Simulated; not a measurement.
Results of a calculation; reference values are marked as such.
Task: All-electron atom: Cf93+ in [He] 2s1.75 2p1.25 (fractional occupations, a model configuration). Level of theory: Dirac Kohn-Sham, RPBE, spin-unpolarised, spherical densities, point nucleus; open shells fill j = l - 1/2 first (a radial shooting solver on a logarithmic mesh with Libxc functionals). Some entries of the table are withheld. Estimate them.

orbital,occ.,eigenvalue (eV),<r> (bohr)
1s1/2,2,(1),(2)
2s1/2,1.75,(3),(4)
2p1/2,1.25,(5),(6)
2p3/2,0,(7),(8)

Result: 
(1) 1s1/2 eigenvalue (eV): -148585.3
(2) 1s1/2 <r> (bohr): 0.01233
(3) 2s1/2 eigenvalue (eV): -37404.96
(4) 2s1/2 <r> (bohr): 0.04952
(5) 2p1/2 eigenvalue (eV): -36942.81
(6) 2p1/2 <r> (bohr): 0.03949
(7) 2p3/2 eigenvalue (eV): -31221.84
(8) 2p3/2 <r> (bohr): 0.04985

Run time: the run behind this took 0.05 s of wall time on one thread of Arm Neoverse N1. The host was shared, so the time is rough.
